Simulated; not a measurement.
All-electron atom: No50+ in [Kr] 4d10 4f6.

All-electron calculation, scalar-relativistic Kohn-Sham, exchange-only LDA, spin-polarised, spherical densities, point nucleus; open shells are filled with parallel spins first (spin-orbit coupling, left out, can overturn this in heavy ions). Program: a radial shooting solver on a logarithmic mesh with Libxc functionals.

Energy parts (eV):
part                   energy
total              -950268.53
kinetic            1192611.22
electron-nucleus  -2345806.33
Hartree             215200.47
exchange            -12273.89

Orbitals (lengths in bohr, moments of r in powers of bohr):
| orbital | occ. | eigenvalue (eV) | <1/r> |
|---|---|---|---|
| 1s down | 1 | -152681.6 | 151.3 |
| 1s up | 1 | -152681.6 | 151.3 |
| 2s up | 1 | -31599.79 | 35.66 |
| 2s down | 1 | -31599.11 | 35.66 |
| 2p up | 3 | -25553.97 | 27.63 |
| 2p down | 3 | -25553.28 | 27.63 |
| 3s up | 1 | -9898.727 | 13.01 |
| 3s down | 1 | -9887.333 | 13.02 |
| 3p up | 3 | -8255.135 | 10.81 |
| 3p down | 3 | -8242.616 | 10.82 |
| 3d up | 5 | -7080.523 | 9.884 |
| 3d down | 5 | -7070.467 | 9.895 |
| 4s up | 1 | -4153.769 | 5.948 |
| 4s down | 1 | -4137.614 | 5.937 |
| 4p up | 3 | -3587.369 | 5.117 |
| 4p down | 3 | -3572.675 | 5.106 |
| 4d up | 5 | -3128.360 | 4.687 |
| 4d down | 5 | -3113.801 | 4.675 |
| 4f up | 6 | -2709.827 | 4.394 |
| 4f down | 0 | -2692.516 | 4.386 |

The highest occupied level is 4f up at -2709.8 eV. The density falls to 0.001 e/bohr^3 at r = 0.85 bohr. Spin moment in Bohr magnetons: 6.

The run behind this took 0.23 s on one thread (processor not recorded).
